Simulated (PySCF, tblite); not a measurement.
Isomers of C5H14SSi2. Level: GFN2-xTB in tblite, geometry and Hessian alike; calculated harmonic values, unscaled, isolated species. Errors from tens to a few hundred cm⁻¹ against measured bands are possible. Modes of hydrogen on silicon can be 10 to 20 % off. One conformer each.

Electronic energies: PBE0/pcSseg-1 single points on the GFN2-xTB geometries (PySCF, gas phase).

```csv
SMILES,"electronic energy, lowest = 0 (kcal/mol)"
CS[C@H]1C[C@@H]([SiH2][SiH3])C1,68.5
CC/C(=C/[SiH3])[SiH2]SC,48.2
CC[Si]1(C[SiH3])CSC1,35.6
C=C(C)[Si@H](CC)S[SiH3],20.6
C=CC[SiH2][C@H]([SiH3])SC,64.4
C=C[SiH2]S[Si](C)(C)C,0.0
CCC/C=C\[SiH2]S[SiH3],28.6
```

Q: How do GFN2-xTB zero-point energies change the relative energies?

A: 
```csv
SMILES,ZPE (kcal/mol),of it from modes above 1550 cm⁻¹,electronic (kcal/mol),"with ZPE, lowest = 0 (kcal/mol)",lowest mode (cm⁻¹),rings
C=C[SiH2]S[Si](C)(C)C,107.1,61.1,0.0,0.0,14,0
C=C(C)[Si@H](CC)S[SiH3],106.3,58.8,20.6,19.8,11,0
CCC/C=C\[SiH2]S[SiH3],106.0,57.6,28.6,27.5,18,0
CC[Si]1(C[SiH3])CSC1,107.5,56.9,35.6,36.0,35,1
CC/C(=C/[SiH3])[SiH2]SC,104.3,57.1,48.2,45.4,23,0
C=CC[SiH2][C@H]([SiH3])SC,103.1,57.5,64.4,60.3,23,0
CS[C@H]1C[C@@H]([SiH2][SiH3])C1,105.2,54.5,68.5,66.6,22,1
```

The zero-point energies span 4.4 kcal/mol, from `C=CC[SiH2][C@H]([SiH3])SC` to `CC[Si]1(C[SiH3])CSC1`. The order is unchanged.

Q: And how do the electronic energies of GFN2-xTB itself compare?

A: `C=C[SiH2]S[Si](C)(C)C` 23.0; `C=C(C)[Si@H](CC)S[SiH3]` 7.2; `CCC/C=C\[SiH2]S[SiH3]` 0.0; `CC[Si]1(C[SiH3])CSC1` 45.6; `CC/C(=C/[SiH3])[SiH2]SC` 26.1; `C=CC[SiH2][C@H]([SiH3])SC` 52.4; `CS[C@H]1C[C@@H]([SiH2][SiH3])C1` 40.4 kcal/mol, lowest = 0. Against the energies above, taken from the same isomer `C=C[SiH2]S[Si](C)(C)C`, the largest difference is 51.6 kcal/mol.

Wall times with 22 atoms in the input: PBE0/pcSseg-1 NMR shielding in PySCF (7 runs), 46 s to 2.9 min each. They ran on one thread of various Arm Neoverse and Intel Xeon processors. The times give a sense of scale. The hosts were shared, so the times are rough.
